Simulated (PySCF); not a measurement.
PySCF was given this input:
```python
from pyscf import gto, scf, dft, solvent

mol = gto.Mole()
mol.atom = '''
    B     0.80564612   -0.16968537   -0.01632146
    C     1.49955906   -0.82154369   -1.28566897
    C     1.75676474    0.13164656    1.21740396
    B    -0.80522396    0.17158395    0.01727777
    C    -1.88712909   -0.92144051    0.40773431
    C    -1.36926490    1.61102199   -0.33962830
    H     1.41242975   -1.90470200   -1.18917616
    H     1.02712798   -0.56014212   -2.23017722
    H     2.56249621   -0.60181795   -1.36418544
    H     1.25563092    0.09548771    2.18233591
    H     2.63030686   -0.51583677    1.26277804
    H     2.13135461    1.14992934    1.10389501
    H    -2.80791868   -0.50189867    0.80824749
    H    -1.52369566   -1.67302749    1.10533800
    H    -2.15966836   -1.45578769   -0.50349000
    H    -0.75263298    2.16660014   -1.04293067
    H    -1.38743733    2.19562362    0.58124758
    H    -2.38968303    1.59797289   -0.71771010
'''
mol.basis = '6-31g'
mol.verbose = 4
mol.build()

mf = dft.RKS(mol)
mf.xc = 'pbe0'
mf = mf.PCM()
mf.with_solvent.method = 'IEF-PCM'
mf.with_solvent.eps = 7.4257
mf.with_solvent.lebedev_order = 41
mf.kernel()
mf.analyze()
```

### Question
What is the computed HOMO energy (PBE0/6-31G, IEF-PCM(tetrahydrofuran) (PySCF))?

### Answer
-6.87 eV

### Question
What HOMO-LUMO gap does PBE0/6-31G, IEF-PCM(tetrahydrofuran) give?

### Answer
6.90 eV

### Question
Estimate the total energy that PBE0/6-31G, IEF-PCM(tetrahydrofuran) returns for this input.

### Answer
-209.0321 Eh

### Question
What is the computed dipole moment (PBE0/6-31G, IEF-PCM(tetrahydrofuran))?

### Answer
0.00 D

### Question
What is the computed number of basis functions (PBE0/6-31G, IEF-PCM(tetrahydrofuran))?

### Answer
78
